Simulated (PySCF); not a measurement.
# HSE06 on Rn(2+) (radon, charge +2)

Configuration: [Xe] 4f14 5d10 6s2 6p4, high-spin 3P determinant. Computed with PySCF 2.14 in x2c-TZVPPall, with scalar relativity by spin-free X2C-1e.

- Total energy: -23560.92 hartree
- One-electron energy: -32070.37 hartree
- Hartree (Coulomb) energy: 8938.35 hartree
- Exchange-correlation energy: -428.90 hartree
- ⟨S²⟩: 2.0027
- ⟨L²⟩: 2.019
- Sum of ⟨r⟩: 46.08 bohr
- Sum of ⟨r²⟩: 55.95 bohr²
- Traceless quadrupole moment −½Σ⟨3z² − r²⟩ along its main axis: -2.00 e·bohr²
- Langevin diamagnetic susceptibility: -44.3 ×10⁻⁶ cm³/mol
- Time after the integrals: about 19 core-seconds

```json
{"shell": "1s α", "electrons": "1", "mean orbital energy (hartree)": "-3615.92060", "spread (hartree)": "0", "rms radius, mean of both spins (bohr)": "0.0169"}
{"shell": "1s β", "electrons": "1", "mean orbital energy (hartree)": "-3615.91832", "spread (hartree)": "0", "rms radius, mean of both spins (bohr)": "0.0169"}
{"shell": "2s α", "electrons": "1", "mean orbital energy (hartree)": "-660.45828", "spread (hartree)": "0", "rms radius, mean of both spins (bohr)": "0.0683"}
{"shell": "2s β", "electrons": "1", "mean orbital energy (hartree)": "-660.45737", "spread (hartree)": "0", "rms radius, mean of both spins (bohr)": "0.0683"}
{"shell": "2p α", "electrons": "3", "mean orbital energy (hartree)": "-563.68248", "spread (hartree)": "0.00282", "rms radius, mean of both spins (bohr)": "0.0635"}
{"shell": "2p β", "electrons": "3", "mean orbital energy (hartree)": "-563.68059", "spread (hartree)": "0.00096", "rms radius, mean of both spins (bohr)": "0.0635"}
{"shell": "3s α", "electrons": "1", "mean orbital energy (hartree)": "-163.28134", "spread (hartree)": "0", "rms radius, mean of both spins (bohr)": "0.174"}
{"shell": "3s β", "electrons": "1", "mean orbital energy (hartree)": "-163.27968", "spread (hartree)": "0", "rms radius, mean of both spins (bohr)": "0.174"}
{"shell": "3p α", "electrons": "3", "mean orbital energy (hartree)": "-135.66942", "spread (hartree)": "0.00594", "rms radius, mean of both spins (bohr)": "0.178"}
{"shell": "3p β", "electrons": "3", "mean orbital energy (hartree)": "-135.66727", "spread (hartree)": "0.00378", "rms radius, mean of both spins (bohr)": "0.178"}
{"shell": "3d α", "electrons": "5", "mean orbital energy (hartree)": "-107.60556", "spread (hartree)": "0.00522", "rms radius, mean of both spins (bohr)": "0.163"}
{"shell": "3d β", "electrons": "5", "mean orbital energy (hartree)": "-107.60420", "spread (hartree)": "0.00408", "rms radius, mean of both spins (bohr)": "0.163"}
{"shell": "4s α", "electrons": "1", "mean orbital energy (hartree)": "-39.87350", "spread (hartree)": "0", "rms radius, mean of both spins (bohr)": "0.379"}
{"shell": "4s β", "electrons": "1", "mean orbital energy (hartree)": "-39.87040", "spread (hartree)": "0", "rms radius, mean of both spins (bohr)": "0.379"}
{"shell": "4p α", "electrons": "3", "mean orbital energy (hartree)": "-30.73760", "spread (hartree)": "0.01179", "rms radius, mean of both spins (bohr)": "0.405"}
{"shell": "4p β", "electrons": "3", "mean orbital energy (hartree)": "-30.73413", "spread (hartree)": "0.00836", "rms radius, mean of both spins (bohr)": "0.405"}
{"shell": "4d α", "electrons": "5", "mean orbital energy (hartree)": "-20.22501", "spread (hartree)": "0.01163", "rms radius, mean of both spins (bohr)": "0.428"}
{"shell": "4d β", "electrons": "5", "mean orbital energy (hartree)": "-20.22233", "spread (hartree)": "0.00959", "rms radius, mean of both spins (bohr)": "0.428"}
{"shell": "4f α", "electrons": "7", "mean orbital energy (hartree)": "-8.95288", "spread (hartree)": "0.01245", "rms radius, mean of both spins (bohr)": "0.443"}
{"shell": "4f β", "electrons": "7", "mean orbital energy (hartree)": "-8.95026", "spread (hartree)": "0.01046", "rms radius, mean of both spins (bohr)": "0.443"}
{"shell": "5s α", "electrons": "1", "mean orbital energy (hartree)": "-8.36107", "spread (hartree)": "0", "rms radius, mean of both spins (bohr)": "0.816"}
{"shell": "5s β", "electrons": "1", "mean orbital energy (hartree)": "-8.35179", "spread (hartree)": "0", "rms radius, mean of both spins (bohr)": "0.816"}
{"shell": "5p α", "electrons": "3", "mean orbital energy (hartree)": "-5.65576", "spread (hartree)": "0.02476", "rms radius, mean of both spins (bohr)": "0.922"}
{"shell": "5p β", "electrons": "3", "mean orbital energy (hartree)": "-5.64667", "spread (hartree)": "0.01551", "rms radius, mean of both spins (bohr)": "0.922"}
{"shell": "5d α", "electrons": "5", "mean orbital energy (hartree)": "-2.52113", "spread (hartree)": "0.02936", "rms radius, mean of both spins (bohr)": "1.15"}
{"shell": "5d β", "electrons": "5", "mean orbital energy (hartree)": "-2.50801", "spread (hartree)": "0.01884", "rms radius, mean of both spins (bohr)": "1.15"}
{"shell": "6s α", "electrons": "1", "mean orbital energy (hartree)": "-1.57285", "spread (hartree)": "0", "rms radius, mean of both spins (bohr)": "1.93"}
{"shell": "6s β", "electrons": "1", "mean orbital energy (hartree)": "-1.49309", "spread (hartree)": "0", "rms radius, mean of both spins (bohr)": "1.93"}
{"shell": "6p α", "electrons": "3", "mean orbital energy (hartree)": "-0.97980", "spread (hartree)": "0.04674", "rms radius, mean of both spins (bohr)": "2.37"}
{"shell": "6p β", "electrons": "1", "mean orbital energy (hartree)": "-0.92045", "spread (hartree)": "0", "rms radius, mean of both spins (bohr)": "2.37"}
```

Spin-orbit coupling is strong in this species (close to jj coupling), so the high-spin LS determinant is a model state, not a physical level.

Densities and radii are taken from the X2C orbitals without a picture-change correction, which distorts them close to the nucleus.
